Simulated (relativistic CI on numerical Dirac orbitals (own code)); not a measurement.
Inner-shell lines of Hg⁷³⁺

These numbers are calculated, not measured: Dirac-Coulomb-Breit CI, KLI orbitals optimised for each configuration, model QED, unscaled Slater integrals (own radial code, finite nucleus).

Configurations in the expansion: 1s²2s²2p³, 1s2s²2p⁴, 1s2s²2p³3p, 1s²2s2p⁴, 1s2s2p⁵, 1s2s2p⁴3p. Levels of other configurations are missing.

The table holds the strongest lines. The upper levels have an inner-shell vacancy. Auger decay, open to those above the ionisation limit, is not computed, and radiative decays to configurations outside the model are missing too. Absolute energies can be off by a few tenths of a per cent, so close lines can change order. LS names give the leading component, which can be well under half, for lower levels too. Brackets number the levels in order of energy.

| λ (Å) | Upper | Lower | A (s⁻¹) | gA (s⁻¹) |
| --- | --- | --- | --- | --- |
| 0.178616 | 1s2s2p⁵ ⁴P°5/2 [21] | 1s²2s2p⁴ ²D5/2 [10] | 1.08e+16 | 6.49e+16 |
| 0.17855 | 1s2s²2p⁴ ⁴P5/2 [14] | 1s²2s²2p³ ²D°5/2 [3] | 1.13e+16 | 6.75e+16 |
| 0.178505 | 1s2s2p⁵ ⁴P°5/2 [21] | 1s²2s2p⁴ ⁴P3/2 [9] | 1.29e+16 | 7.71e+16 |
| 0.17849 | 1s2s²2p⁴ ⁴P5/2 [14] | 1s²2s²2p³ ⁴S°3/2 [2] | 1.32e+16 | 7.92e+16 |
| 0.178421 | 1s2s2p⁵ ⁴P°3/2 [26] | 1s²2s2p⁴ ⁴P1/2 [13] | 1.63e+16 | 6.52e+16 |
| 0.178414 | 1s2s²2p⁴ ²D5/2 [17] | 1s²2s²2p³ ²P°3/2 [8] | 1.65e+16 | 9.92e+16 |
| 0.178381 | 1s2s²2p⁴ ²P3/2 [15] | 1s²2s²2p³ ²D°5/2 [3] | 2.03e+16 | 8.12e+16 |
| 0.173421 | 1s2s2p⁵ ⁴P°5/2 [21] | 1s²2s2p⁴ ⁴P5/2 [5] | 2.09e+16 | 1.25e+17 |
| 0.173354 | 1s2s2p⁵ ²P°1/2 [23] | 1s²2s2p⁴ ²P3/2 [7] | 3.71e+16 | 7.42e+16 |
| 0.173328 | 1s2s²2p⁴ ²P3/2 [15] | 1s²2s²2p³ ²P°3/2 [1] | 4.27e+16 | 1.71e+17 |
| 0.173239 | 1s2s²2p⁴ ²D5/2 [17] | 1s²2s²2p³ ²D°5/2 [3] | 2.06e+16 | 1.23e+17 |
| 0.173233 | 1s2s²2p⁴ ⁴P3/2 [18] | 1s²2s²2p³ ²D°5/2 [3] | 1.38e+16 | 5.52e+16 |
| 0.173206 | 1s2s2p⁵ ²P°3/2 [22] | 1s²2s2p⁴ ⁴P5/2 [5] | 3.12e+16 | 1.25e+17 |
| 0.173181 | 1s2s2p⁵ ⁴P°3/2 [26] | 1s²2s2p⁴ ²D5/2 [10] | 3.26e+16 | 1.30e+17 |
| 0.173146 | 1s2s2p⁵ ²P°3/2 [24] | 1s²2s2p⁴ ²P3/2 [7] | 2.05e+16 | 8.19e+16 |
| 0.173102 | 1s2s²2p⁴ ²P1/2 [19] | 1s²2s²2p³ ⁴S°3/2 [2] | 3.55e+16 | 7.10e+16 |
| 0.173075 | 1s2s2p⁵ ⁴P°1/2 [27] | 1s²2s2p⁴ ⁴P3/2 [9] | 3.75e+16 | 7.50e+16 |
| 0.173032 | 1s2s²2p⁴ ²D3/2 [20] | 1s²2s²2p³ ²D°5/2 [3] | 2.08e+16 | 8.33e+16 |
| 0.172976 | 1s2s²2p⁴ ²D3/2 [20] | 1s²2s²2p³ ⁴S°3/2 [2] | 1.25e+16 | 4.98e+16 |
| 0.172969 | 1s2s²2p⁴ ⁴P1/2 [25] | 1s²2s²2p³ ²P°3/2 [8] | 4.37e+16 | 8.75e+16 |

Cost: the calculation behind this took 0.2 s of wall time on one thread (processor not recorded).
